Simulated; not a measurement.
Geometry (Å), basis def2-TZVPD:
```xyz
3

Bi     0.20241     0.09193     0.07166
F     -1.09531     0.66388    -1.26837
F     -0.77138    -1.51164     0.60755
```

Output of a run of the program:

```
WARN dft: RAYON_NUM_THREADS=1 ignored (pool sized by the plan → 1); use --threads N
Functional definition: CAM-B3LYP
integrals: 0.06 GiB planned
831 factors; their error is unknown
integrals: 0.09 GiB planned
255 factors; integrals over basis functions are off by at most 2.5e-5 eV
mean field: 0.72 GiB planned
mean field evaluation 1: about -11208.1245 eV, gradient 1.1e2 eV
mean field evaluation 2: about -10948.6561 eV, gradient 2.5e2 eV
mean field evaluation 4: about -11247.0173 eV, gradient 1.1e1 eV
mean field evaluation 8: about -11247.5443 eV, gradient 5.1e-1 eV
mean field evaluation 16: about -11247.6587 eV, gradient 2.3e-2 eV
mean field evaluation 32: about -11247.2268 eV, gradient 6.8e0 eV
mean field -11247.65873928 eV, -413.3438347317 hartree, gradient 5.2e-6 eV, S^2 0.777320; 3 other end points of the search recorded, 0 dependent functions left out
reference -11247.65882905 eV, -413.3438380305 hartree; 20, 19 occupied and 116, 117 virtual orbitals, 831 factors
Total energy: -11247.65882905 eV, -413.3438380305 hartree
```

Write an input that produces this run.

Several could match; the one computed here: 
Input:
```yaml
crystal:
  periodic: [false, false, false]
  atoms:
    - {symbol: Bi, position_ang: [0.20241205, 0.09192565, 0.07165577]}
    - {symbol: F, position_ang: [-1.09530629, 0.66388195, -1.26837122]}
    - {symbol: F, position_ang: [-0.77138265, -1.51164069, 0.60754579]}
basis:
  gaussian:
    orbitals: def2-TZVPD
hamiltonian:
  xc: {name: CAM-B3LYP}
total_charge: 2
magnetization: {spin_polarized: true, initial_magnetization: 1}
```
